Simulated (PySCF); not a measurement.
C3H5BO3, SMILES C1=C(B(O)O)CO1. Atoms are numbered in the order given.

```xyz
12

O      2.0117    -0.5270    -0.9641
B      1.2001     0.3198    -0.2678
O      1.7688     1.5012     0.1057
C     -0.2687    -0.0408     0.0738
C     -1.3153     0.5092     0.7348
O     -2.2473    -0.4626     0.5719
C     -1.2291    -1.1894    -0.1694
H      1.5766    -1.3480    -1.2033
H      1.1636     2.0704     0.5856
H     -1.5584     1.4197     1.2923
H     -1.0079    -2.1473     0.3275
H     -1.5613    -1.3600    -1.2056
```
Charge 0, spin multiplicity 1.

Coordinates come from a PBE0-D3(BJ)/def2-SVP optimisation. The structure was generated by enumeration, and PubChem lists no compound with its InChIKey, so it may never have been made. The values are those of a single conformer.

Level of theory: PySCF with PBE/def2-TZVP.

Atomic charges (e):

```tsv
atom	Mulliken	IAO	meta-Löwdin
O1	-0.37	-0.53	-0.49
B2	0.20	0.43	0.36
O3	-0.37	-0.53	-0.49
C4	-0.14	-0.28	-0.23
C5	-0.01	0.07	0.09
O6	-0.22	-0.33	-0.31
C7	-0.06	-0.05	0.00
H8	0.30	0.37	0.35
H9	0.30	0.37	0.35
H10	0.12	0.15	0.12
H11	0.12	0.16	0.13
H12	0.12	0.16	0.13
```

Computed Mayer and Wiberg (Löwdin basis) orders of the bonds:
| bond | Mayer | Wiberg |
|---|---|---|
| O1–B2 | 1.33 | 1.97 |
| B2–O3 | 1.33 | 1.97 |
| B2–C4 | 1.07 | 1.18 |
| C4–C5 | 1.67 | 1.75 |
| C5–O6 | 1.15 | 1.61 |
| C4–C7 | 0.99 | 1.13 |
| O6–C7 | 0.98 | 1.30 |
| O1–H8 | 0.89 | 0.95 |
| O3–H9 | 0.89 | 0.95 |
| C5–H10 | 0.94 | 0.88 |
| C7–H11 | 0.93 | 0.88 |
| C7–H12 | 0.93 | 0.88 |
